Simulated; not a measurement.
A set of 12 reactions (redistribution), with CCSD(T)/CBS values in kJ/mol:

```json
{"reaction": "`NB(N)F` + `Cl[SiH2]BBr` → `NB(F)Br` + `NB[SiH2]Cl`", "ΔE": "-42.9"}
{"reaction": "`C[SiH2][SiH2]F` + `C[SiH2][NH][GeH3]` → `C[SiH2]N[SiH2]F` + `C[SiH2][GeH3]`", "ΔE": "-101.4"}
{"reaction": "`CC[SiH2][SnH3]` + `CBC(C)Cl` → `C[CH](Cl)[SnH3]` + `CB[SiH2]CC`", "ΔE": "89.8"}
{"reaction": "`[NH2][Mo]([NH2])(=[O])=[S]` + `[SiH3][O][In]([Cl])[Cl]` → `[NH2][Mo](=[O])(=[S])[Cl]` + `[NH2][In]([Cl])[O][SiH3]`", "ΔE": "18.5"}
{"reaction": "`Cl[SiH2][NH][GeH2][Cl]` + `BN(C)[SiH2]Cl` → `C[N]([SiH2]Cl)[GeH2][Cl]` + `BN[SiH2]Cl`", "ΔE": "5.7"}
{"reaction": "`[SiH3][O][Mg][O][SiH3]` + `CS[CH2][ZnH]` → `C[S][Mg][O][SiH3]` + `[SiH3]O[CH2][ZnH]`", "ΔE": "115.8"}
{"reaction": "`[CH3][Zn][Se]C(F)(F)F` + `NB(O)O` → `[CH3][Zn][NH2]` + `OB(O)[Se]C(F)(F)F`", "ΔE": "135.9"}
{"reaction": "`N[SiH](F)CO` + `C[SiH](S)Cl` → `OC[SiH2]F` + `C[Si](N)(S)Cl`", "ΔE": "8.5"}
{"reaction": "`F[C@@H]1[O][Ge@H]1[SiH3]` + `[CH3][GeH3]` → `[SiH3][GeH3]` + `[CH3][Ge@H]1[O][C@@H]1F`", "ΔE": "-0.9"}
{"reaction": "`NP(O)S` + `[OH][Al]([Cl])[Cl]` → `NP(O)O` + `[SH][Al]([Cl])[Cl]`", "ΔE": "-3.3"}
{"reaction": "`[AlH2][O][SiH2]Br` + `C=C([SiH3])[SiH2]O` → `C=[C]([AlH2])[SiH2]O` + `[SiH3]O[SiH2]Br`", "ΔE": "50.5"}
{"reaction": "`CCCBS` + `C[BH][AlH2]` → `CBS` + `CCC[BH][AlH2]`", "ΔE": "-4.6"}
```

Gas-phase electronic energies from the program, PBE0-D4/def2-TZVP geometries. CCSD(T)/CBS adds triple-zeta CCSD(T) − MP2 to the extrapolated MP2 energy (def2 sets, frozen cores). This one scheme is used for every species. DFT in def2-TZVPP. B3LYP here is the variant with VWN-RPA as its local correlation; programs differ in this. Elements past krypton have def2 core potentials. For Br, Ge, In, Mg, Mo, Se, Sn outer-core shells are correlated without core-valence functions, which leaves a few kJ/mol of doubt a bond. Scalar relativity is left out up to krypton. One conformer a species, not always the lowest. Close contacts that the SMILES don't draw, and that count in the energies: Cl···B 2.30 Å in `CBC(C)Cl`.

**Question.** Give the mean, mean absolute and largest difference (level minus CCSD(T)/CBS, kJ/mol) for: PBE0-D4, ωB97X-V, PBE, r2SCAN, PBE0, B3LYP, HF/def2-TZVPP, MP2/def2-TZVPP, SCS-MP2/def2-TZVPP, CCSD/def2-TZVPP, CCSD(T)/def2-TZVPP, MP2/def2-QZVPP, HF/CBS(def2), MP2/CBS(def2). (An estimate is asked.)

**Answer.** The calculation gave: 
```json
{"level": "PBE0-D4", "mean": "-0.2", "mean absolute": "4.0", "largest": "-16.7"}
{"level": "ωB97X-V", "mean": "-1.0", "mean absolute": "3.6", "largest": "-14.8"}
{"level": "PBE", "mean": "-1.4", "mean absolute": "5.5", "largest": "-21.6"}
{"level": "r2SCAN", "mean": "0.1", "mean absolute": "3.3", "largest": "-8.4"}
{"level": "PBE0", "mean": "0.0", "mean absolute": "4.5", "largest": "-18.3"}
{"level": "B3LYP", "mean": "-0.1", "mean absolute": "4.0", "largest": "-18.9"}
{"level": "HF/def2-TZVPP", "mean": "2.6", "mean absolute": "10.7", "largest": "35.4"}
{"level": "MP2/def2-TZVPP", "mean": "-2.1", "mean absolute": "3.7", "largest": "-17.7"}
{"level": "SCS-MP2/def2-TZVPP", "mean": "-1.9", "mean absolute": "2.8", "largest": "-12.3"}
{"level": "CCSD/def2-TZVPP", "mean": "-0.6", "mean absolute": "2.3", "largest": "-9.4"}
{"level": "CCSD(T)/def2-TZVPP", "mean": "-1.3", "mean absolute": "2.1", "largest": "-8.8"}
{"level": "MP2/def2-QZVPP", "mean": "-1.3", "mean absolute": "4.1", "largest": "-18.7"}
{"level": "HF/CBS(def2)", "mean": "2.8", "mean absolute": "10.4", "largest": "34.8"}
{"level": "MP2/CBS(def2)", "mean": "-0.8", "mean absolute": "4.1", "largest": "-18.9"}
```

The largest T1 diagnostic in the set is 0.025, for `[NH2][Mo]([NH2])(=[O])=[S]` (customary mark 0.02).

CCSD(T)/CBS is a level of theory with its own doubt, and the functionals carry their triple-zeta basis error, so these figures describe this set and don't rank the functionals.

Wall times of runs on species here (5 to 16 atoms): PBE0-D4/def2-TZVPP single point (48 runs), 0.8 to 14 s each on 2 to 4 threads, plus one NVIDIA H100 GPU for 4 of the runs; wB97X-V/def2-TZVPP single point (48 runs), 2.3 to 29 s each on 2 to 4 threads, plus one NVIDIA H100 GPU for 4 of the runs; CCSD(T)/def2-QZVPP single point, 9.1 s on one NVIDIA H100 GPU, with 2 threads; PBE0-D4/def2-TZVP relaxation (48 runs), 3.3 s to 3.2 min each on 2 to 4 threads, plus one NVIDIA H100 GPU for 7 of the runs; CCSD(T)/def2-TZVPP single point (44 runs), 2 s to 14 min each on 2 to 4 threads, plus one NVIDIA H100 GPU for 7 of the runs; PBE0-D4/def2-TZVP vibrational analysis (35 runs), 26 s to 3.5 min each on 2 to 4 threads, plus one NVIDIA H100 GPU for 3 of the runs. They ran on various AMD EPYC, Arm Neoverse and Intel Xeon processors (where recorded). Some hosts and some GPUs were shared with other jobs. The program was a development build.
